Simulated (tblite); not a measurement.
Compound: C6H8FNP (charge +1).
Cartesian coordinates in Å at the GFN2-xTB level; atoms count from 1:
```
atom  x, y, z in Å
N1     2.7527    0.7573    0.4969
P2     1.9314   -0.6124    0.1560
C3     0.1766   -0.2736    0.1624
C4    -0.7231   -1.2756    0.5274
C5    -2.0824   -1.0120    0.4994
C6    -2.5486    0.2334    0.1118
C7    -1.6364    1.2154   -0.2521
F8    -2.0759    2.4136   -0.6264
C9    -0.2711    0.9844   -0.2383
H10    2.4653    1.2978    1.3074
H11    3.7584    0.7755    0.3608
H12    2.4110   -0.9951   -1.0770
H13    2.1736   -1.6919    0.9925
H14   -0.3621   -2.2469    0.8321
H15   -2.7839   -1.7806    0.7827
H16   -3.6039    0.4553    0.0864
H17    0.4114    1.7674   -0.5340
```

Computed values, GFN2-xTB/tblite, gas phase, harmonic and unscaled. Against measured fundamentals such values can be off by several per cent, at times by over 20. Modes of hydrogen on phosphorus can be 10 to 20 % off. One conformer, not necessarily the lowest.

Harmonic wavenumbers (cm⁻¹): 44.0, 116.4, 155.9, 218.8, 262.0, 303.4, 378.7, 392.5, 416.6, 487.9, 499.9, 560.1, 621.3, 641.1, 669.2, 754.5, 794.6, 826.5, 864.9, 883.4, 900.4, 933.0, 937.3, 970.8, 993.0, 1038.5, 1087.0, 1106.2, 1167.8, 1214.9, 1247.7, 1329.9, 1394.6, 1405.4, 1443.4, 1558.1, 1572.5, 2334.2, 2423.4, 3080.8, 3092.0, 3109.8, 3119.0, 3346.9, 3376.7.

A = 2555, B = 900.5, C = 682.7 MHz; mass 144.038 u (most abundant isotopes); point group C1, symmetry number 1.

Q: What is the zero-point energy?

A: ½Σν̃ = 27038 cm⁻¹ = 77.30 kcal/mol.

Q: What is S at 273.15 K and 1 bar for an ideal gas of classical rigid rotors and harmonic oscillators?

A: Translation 40.40, rotation 29.44, vibration 21.31: S = 91.2 cal/(mol K).

Q: And Cp and H(273.15 K) − H(0)?

A: Cp = 34.51 cal/(mol K), of which vibrations give 26.56 (their classical limit is 45 R = 89.4); H(273.15 K) − H(0) = 5.46 kcal/mol without the zero-point energy, 3.29 from vibrations.

Q: Blend soft modes into free rotors: weight 1/[1 + (100 cm⁻¹/ν̃)⁴] for the oscillator and the rest for a rotor with moment μB/(μ + B), μ = h/(8π²ν), B = 10⁻⁴⁴ kg m². What vibrational entropy results?

A: 19.93 cal/(mol K) in place of 21.31, which changes −T·S at 273.15 K by +0.38 kcal/mol.

Q: Which modes carry the vibrational entropy at 273.15 K?

A: 44.0 cm⁻¹: 4.90; 116.4 cm⁻¹: 2.99; 155.9 cm⁻¹: 2.43; 218.8 cm⁻¹: 1.81; 262.0 cm⁻¹: 1.50; 303.4 cm⁻¹: 1.25 cal/(mol K); the other 39 give 6.43 together.

Hindered rotation and anharmonicity are outside this model. Other conformers, if any are populated, would add a mixing term that is left out. The structure is chiral; the term R ln 2 for an equal mix with its mirror image is left out.

Time and hardware: the GFN2-xTB harmonic vibrations run behind this (17 atoms in its input) took 0.49 s (wall time) on one thread of Arm Neoverse V2, with a peak memory of 0.18 GiB. The host was shared, so the time is rough.
